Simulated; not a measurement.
All-electron atom: Lv in [Rn] 5f14 6d10 7s2 7p4 (a chosen configuration; the ground configuration is not known). Calculated with a radial shooting solver on a logarithmic mesh with Libxc functionals: Dirac Kohn-Sham, AM05, spin-unpolarised, spherical densities, finite nucleus; open shells are shared between the two j in proportion to 2j + 1; Fermi nuclear charge, rms radius 6.12 fm (estimated from 0.836 A^(1/3) + 0.57 fm).

Radial electron density D(r) = 4 pi r^2 rho(r):

| r (bohr) | D(r) (e/bohr) |
|---|---|
| 0.0005084 | 48.07 |
| 0.0005966 | 56.92 |
| 0.0007001 | 66.97 |
| 0.0008282 | 78.88 |
| 0.0009719 | 91.53 |
| 0.001141 | 105.4 |
| 0.001338 | 120.4 |
| 0.001571 | 136.3 |
| 0.001843 | 152.7 |
| 0.002163 | 169.0 |
| 0.002559 | 185.4 |
| 0.003003 | 199.3 |
| 0.003524 | 210.6 |
| 0.004135 | 218.3 |
| 0.004853 | 221.6 |
| 0.005695 | 220.0 |
| 0.006683 | 213.8 |
| 0.007905 | 203.6 |
| 0.009277 | 192.7 |
| 0.01089 | 183.9 |
| 0.01278 | 180.5 |
| 0.01499 | 184.8 |
| 0.01759 | 197.0 |
| 0.02065 | 214.0 |
| 0.02442 | 230.2 |
| 0.02866 | 236.7 |
| 0.03363 | 230.5 |
| 0.03947 | 215.0 |
| 0.04632 | 200.6 |
| 0.05436 | 199.5 |
| 0.06379 | 215.2 |
| 0.07546 | 237.0 |
| 0.08855 | 241.6 |
| 0.1039 | 220.4 |
| 0.1219 | 188.0 |
| 0.1431 | 171.5 |
| 0.1679 | 180.4 |
| 0.1971 | 192.2 |
| 0.2331 | 175.6 |
| 0.2736 | 133.3 |
| 0.321 | 95.10 |
| 0.3767 | 81.48 |
| 0.4421 | 82.88 |
| 0.5188 | 79.28 |
| 0.6088 | 65.14 |
| 0.7202 | 47.52 |
| 0.8452 | 34.96 |
| 0.9918 | 26.66 |
| 1.164 | 20.42 |
| 1.366 | 15.09 |
| 1.603 | 10.62 |
| 1.881 | 7.122 |
| 2.225 | 4.497 |
| 2.611 | 2.829 |
| 3.064 | 1.747 |
| 3.596 | 1.047 |
| 4.22 | 0.5890 |
| 4.952 | 0.2986 |
| 5.811 | 0.1313 |
| 6.874 | 0.04585 |
| 8.067 | 0.01360 |
| 9.467 | 0.003164 |
| 11.11 | 0.0005554 |

D(r) has 5 maxima, at r = 0.00497, 0.0287, 0.0844, 0.199, 0.456 bohr, and minima at 0.0128, 0.0506, 0.145, 0.389 bohr, inside which lie 2.33, 10.42, 30.32, 63.83 electrons.

Run time: the calculation behind this took 0.29 s (wall time) on one thread (processor not recorded).
